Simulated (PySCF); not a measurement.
Ga(H)(F)2(NH3) (F2GaH4N), SMILES N.[F][GaH][F] (of its parts, which are bonded in the computed structure), neutral, multiplicity 1.

Geometry optimised at ωB97X-D3(BJ)/def2-SVP.

The numbers are results of PBE/def2-TZVP (PySCF), not measurements.

Symmetry labels are those of the subgroup Cs that the program uses (full group Cs).

Computed valence orbital energies around the gap with their symmetry:
| orbital | symmetry | energy (eV) |
|---|---|---|
| HOMO−7 | A' | -11.71 |
| HOMO−6 | A' | -9.43 |
| HOMO−5 | A" | -8.98 |
| HOMO−4 | A' | -8.74 |
| HOMO−3 | A' | -7.94 |
| HOMO−2 | A" | -7.93 |
| HOMO−1 | A" | -7.77 |
| HOMO | A' | -7.35 |
| LUMO | A' | -1.08 |
| LUMO+1 | A' | -0.01 |
| LUMO+2 | A" | 0.78 |
| LUMO+3 | A' | 1.01 |
